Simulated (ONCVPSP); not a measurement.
# Hg (Z = 80): ONCV pseudisation with PBE, fully relativistic reference atom.

mercury (Hg), optimised norm-conserving Vanderbilt (ONCV), made with ONCVPSP 4.0.1 (PBE, fully relativistic). Core [Xe] 4f14 5d10, reference 6s1.5 (charge +0.5). Waves: 6s: rc 1.65 bohr, ncon 4, nbas 7, qcut 4 1/bohr, 2 projectors, debl 2.6 Ha; p scattering state at 0.32 Ha: rc 1.60 bohr, ncon 5, nbas 8, qcut 4.1 1/bohr, 1 projector; d scattering state at 0.2 Ha: rc 1.55 bohr, ncon 5, nbas 9, qcut 6.4 1/bohr, 2 projectors, debl 2.5 Ha. Local part: polynomial inside 1.40 bohr (lpopt 5, dvloc0 2 Ha). Core correction: polynomial model core, fcfact 0.65.

Open shells are filled in proportion to 2j + 1.

All-electron outer shells of the reference configuration (PBE, scalar-relativistic, ld1.x):

```json
{"shell": "5d", "level (eV)": "-14.21", "outermost node (bohr)": "0.55", "outermost maximum (bohr)": "1.17"}
{"shell": "6s", "level (eV)": "-10.65", "outermost node (bohr)": "1.08", "outermost maximum (bohr)": "2.18"}
```

(1) Is a potential produced?

Answers

(1) No. ONCVPSP 4.0.1 stopped with "optimize: ERROR ps0norm > uunorm, code will stop": the continuity conditions at rc already need more norm inside rc than the all-electron wave has, so norm conservation cannot be met. It happened in the s channel.

Run time: the ONCVPSP run behind this lasted 0.49 s of wall time on one thread (processor not recorded).
